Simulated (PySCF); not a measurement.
PySCF input (M06-2X/def2-TZVPD):

```python
from pyscf import gto, scf, dft

mol = gto.M(
    atom='''
    C    -2.16335249    0.35232448   -0.16745076
    C    -0.83891482   -0.25572937    0.22672213
    O     0.20763316    0.52697495   -0.40079127
    C     1.46238545    0.13430999   -0.16368511
    O     1.79441211   -0.79772116    0.51464339
    H    -2.29552188    0.33182348   -1.24973480
    H    -2.97706993   -0.21379682    0.28890079
    H    -2.23354794    1.38701309    0.16977300
    H    -0.68235599   -0.23859572    1.30595256
    H    -0.74407761   -1.28948927   -0.10777591
    H     2.15550233    0.80358432   -0.69145009
    ''',
    basis='def2-tzvpd',
    charge=0,
    spin=0,
    verbose=4,
)

mf = dft.RKS(mol, xc='m062x').density_fit(auxbasis='def2-universal-jkfit')
mf.grids.level = 4
mf.conv_tol = 1e-9
mf.max_cycle = 100
mf.max_memory = 1500
mf.kernel()
if not mf.converged:
    mf = mf.newton()
    mf.kernel(mf.make_rdm1())
mf.analyze()
```

Output:

```
PySCF version 2.14.0

[INPUT] verbose = 4
[INPUT] num. atoms = 11
[INPUT] num. electrons = 40
[INPUT] charge = 0
[INPUT] spin (= nelec alpha-beta = 2S) = 0
[INPUT] symmetry False subgroup None
[INPUT] Mole.unit = angstrom
[INPUT] Symbol           X                Y                Z      unit          X                Y                Z       unit  Magmom
[INPUT]  1 C     -2.163352490000   0.352324480000  -0.167450760000 AA   -4.088143716996   0.665796774180  -0.316436075750 Bohr   0.0
[INPUT]  2 C     -0.838914820000  -0.255729370000   0.226722130000 AA   -1.585319251639  -0.483258471308   0.428442732078 Bohr   0.0
[INPUT]  3 O      0.207633160000   0.526974950000  -0.400791270000 AA    0.392369806778   0.995838330006  -0.757385733417 Bohr   0.0
[INPUT]  4 C      1.462385450000   0.134309990000  -0.163685110000 AA    2.763507989049   0.253809096893  -0.309320028569 Bohr   0.0
[INPUT]  5 O      1.794412110000  -0.797721160000   0.514643390000 AA    3.390947442503  -1.507474516170   0.972535058918 Bohr   0.0
[INPUT]  6 H     -2.295521880000   0.331823480000  -1.249734800000 AA   -4.337907666147   0.627055498900  -2.361656500338 Bohr   0.0
[INPUT]  7 H     -2.977069930000  -0.213796820000   0.288900790000 AA   -5.625846821378  -0.404017436103   0.545943370270 Bohr   0.0
[INPUT]  8 H     -2.233547940000   1.387013090000   0.169773000000 AA   -4.220793892686   2.621074871287   0.320824473346 Bohr   0.0
[INPUT]  9 H     -0.682355990000  -0.238595720000   1.305952560000 AA   -1.289465940556  -0.450880565293   2.467892670075 Bohr   0.0
[INPUT] 10 H     -0.744077610000  -1.289489270000  -0.107775910000 AA   -1.406102898321  -2.436781560865  -0.203666952726 Bohr   0.0
[INPUT] 11 H      2.155502330000   0.803584320000  -0.691450090000 AA    4.073309064562   1.518554282795  -1.306651298906 Bohr   0.0

nuclear repulsion = 177.614770508519
number of shells = 97
number of NR pGTOs = 332
number of NR cGTOs = 245
basis = def2-tzvpd
ecp = {}

******** <class 'pyscf.df.df_jk.DFRKS'> ********
method = DFRKS
initial guess = minao
damping factor = 0
level_shift factor = 0
DIIS = <class 'pyscf.scf.diis.CDIIS'>
diis_start_cycle = 1
diis_space = 8
diis_damp = 0
SCF conv_tol = 1e-09
SCF conv_tol_grad = None
SCF max_cycles = 100
direct_scf = False
XC library pyscf.dft.libxc version 7.1.2
    S. Lehtola, C. Steigemann, M. J. T. Oliveira, and M. A. L. Marques,  SoftwareX 7, 1–5 (2018)
XC functionals = m062x
    Y. Zhao and D. G. Truhlar,  Theor. Chem. Acc. 120, 215 (2008)
    Y. Zhao and D. G. Truhlar,  Theor. Chem. Acc. 120, 215 (2008)
radial grids:
    Treutler-Ahlrichs [JCP 102, 346 (1995); DOI:10.1063/1.469408] (M4) radial grids

becke partition: Becke, JCP 88, 2547 (1988); DOI:10.1063/1.454033
pruning grids: <function nwchem_prune>
grids dens level: 4
symmetrized grids: False
atomic radii adjust function: <function treutler_atomic_radii_adjust>
small_rho_cutoff = 0
Set gradient conv threshold to 3.16228e-05
Initial guess from minao.
tot grids = 236592
******** <class 'pyscf.df.df.DF'> ********
[...]
cycle= 10 E= -268.376525545387  delta_E= -9.38e-10  |g|= 1.48e-05  |ddm|= 8.49e-05
  HOMO = -0.367511748830834  LUMO = 0.012654906117491  gap/eV = 10.34486
Extra cycle  E= -268.376525545422  delta_E= -3.44e-11  |g|= 1.31e-05  |ddm|= 2.74e-05
converged SCF energy = -268.376525545422
**** SCF Summaries ****
Total Energy =                        -268.376525545421714
Nuclear Repulsion Energy =             177.614770508519257
One-electron Energy =                 -716.495758619714138
Two-electron Energy =                  270.504462565773167
Two-electron Coulomb Energy =          306.096752790409823
DFT Exchange-Correlation Energy =      -35.592290224636670
HOMO-LUMO gap [eV] =                    10.344861599731006
**** MO energy ****
MO #1   energy= -19.6801828681118  occ= 2
MO #2   energy= -19.6264238593849  occ= 2
MO #3   energy= -10.6742922494572  occ= 2
MO #4   energy= -10.6024569644866  occ= 2
MO #5   energy= -10.539812559678   occ= 2
MO #6   energy= -1.24015732973126  occ= 2
MO #7   energy= -1.1510056954623   occ= 2
MO #8   energy= -0.884578502662791 occ= 2
MO #9   energy= -0.758321793764516 occ= 2
MO #10  energy= -0.675642489867624 occ= 2
MO #11  energy= -0.616282029792686 occ= 2
MO #12  energy= -0.582334073931508 occ= 2
MO #13  energy= -0.564800503829239 occ= 2
MO #14  energy= -0.503282960787441 occ= 2
MO #15  energy= -0.482604485157313 occ= 2
MO #16  energy= -0.468029994546926 occ= 2
MO #17  energy= -0.436030960343891 occ= 2
MO #18  energy= -0.43073394091206  occ= 2
MO #19  energy= -0.382842079459322 occ= 2
MO #20  energy= -0.367511748830834 occ= 2
MO #21  energy= 0.012654906117491  occ= 0
MO #22  energy= 0.0312680815473892 occ= 0
MO #23  energy= 0.0341531258857568 occ= 0
MO #24  energy= 0.0388261355151488 occ= 0
MO #25  energy= 0.0573011968001118 occ= 0
MO #26  energy= 0.0660395689820137 occ= 0
MO #27  energy= 0.0725176532176617 occ= 0
MO #28  energy= 0.0870378094030994 occ= 0
MO #29  energy= 0.0939047099764524 occ= 0
MO #30  energy= 0.104738086435033  occ= 0
MO #31  energy= 0.105609048780059  occ= 0
MO #32  energy= 0.116946697769705  occ= 0
MO #33  energy= 0.134162873857389  occ= 0
MO #34  energy= 0.137605329855394  occ= 0
MO #35  energy= 0.165535386884367  occ= 0
MO #36  energy= 0.171167723121351  occ= 0
MO #37  energy= 0.175032166163215  occ= 0
MO #38  energy= 0.195433788664049  occ= 0
MO #39  energy= 0.206261311358878  occ= 0
MO #40  energy= 0.21584502660786   occ= 0
MO #41  energy= 0.216786892235665  occ= 0
MO #42  energy= 0.232598627598067  occ= 0
MO #43  energy= 0.234556868906802  occ= 0
MO #44  energy= 0.238309473907637  occ= 0
MO #45  energy= 0.260979099017122  occ= 0
MO #46  energy= 0.26577038416367   occ= 0
MO #47  energy= 0.268542687795362  occ= 0
MO #48  energy= 0.275688006486115  occ= 0
MO #49  energy= 0.29018569427051   occ= 0
MO #50  energy= 0.292011354503381  occ= 0
MO #51  energy= 0.293796606424544  occ= 0
MO #52  energy= 0.310728371014692  occ= 0
MO #53  energy= 0.317586608611464  occ= 0
MO #54  energy= 0.321929488827028  occ= 0
MO #55  energy= 0.326326325589016  occ= 0
MO #56  energy= 0.335150290594214  occ= 0
MO #57  energy= 0.337748495688626  occ= 0
MO #58  energy= 0.340029491923954  occ= 0
MO #59  energy= 0.35050339210722   occ= 0
MO #60  energy= 0.35248321689021   occ= 0
MO #61  energy= 0.374149933278988  occ= 0
MO #62  energy= 0.380324894114195  occ= 0
MO #63  energy= 0.402218277858577  occ= 0
MO #64  energy= 0.402895939779646  occ= 0
MO #65  energy= 0.408190427774123  occ= 0
MO #66  energy= 0.408375543859024  occ= 0
MO #67  energy= 0.413202312461478  occ= 0
MO #68  energy= 0.429256219444442  occ= 0
MO #69  energy= 0.433362535778193  occ= 0
MO #70  energy= 0.451448006580189  occ= 0
MO #71  energy= 0.456198592360302  occ= 0
MO #72  energy= 0.469886232290082  occ= 0
MO #73  energy= 0.470197407599069  occ= 0
MO #74  energy= 0.488441428413292  occ= 0
MO #75  energy= 0.496713676256205  occ= 0
MO #76  energy= 0.500499282010676  occ= 0
MO #77  energy= 0.511519773545725  occ= 0
MO #78  energy= 0.545606874147163  occ= 0
MO #79  energy= 0.554154123435964  occ= 0
MO #80  energy= 0.564658952138251  occ= 0
MO #81  energy= 0.581728218755201  occ= 0
MO #82  energy= 0.60341735806698   occ= 0
MO #83  energy= 0.61079902755224   occ= 0
MO #84  energy= 0.624318207126578  occ= 0
MO #85  energy= 0.627498925102206  occ= 0
MO #86  energy= 0.645504892896485  occ= 0
MO #87  energy= 0.664038341331159  occ= 0
MO #88  energy= 0.668613949652303  occ= 0
MO #89  energy= 0.703287153801694  occ= 0
MO #90  energy= 0.706321348381743  occ= 0
MO #91  energy= 0.716764157112069  occ= 0
MO #92  energy= 0.729803756086366  occ= 0
MO #93  energy= 0.731481843046798  occ= 0
MO #94  energy= 0.739538535876141  occ= 0
MO #95  energy= 0.74967062216268   occ= 0
MO #96  energy= 0.758486511498736  occ= 0
MO #97  energy= 0.762099846654753  occ= 0
MO #98  energy= 0.776695388828739  occ= 0
MO #99  energy= 0.784548618434288  occ= 0
MO #100 energy= 0.798247088378578  occ= 0
MO #101 energy= 0.846619197770632  occ= 0
MO #102 energy= 0.889017745187846  occ= 0
MO #103 energy= 0.891502327196623  occ= 0
MO #104 energy= 0.91306817135971   occ= 0
MO #105 energy= 0.925908799436795  occ= 0
MO #106 energy= 0.93071575598085   occ= 0
MO #107 energy= 0.97645367784739   occ= 0
[...]
```
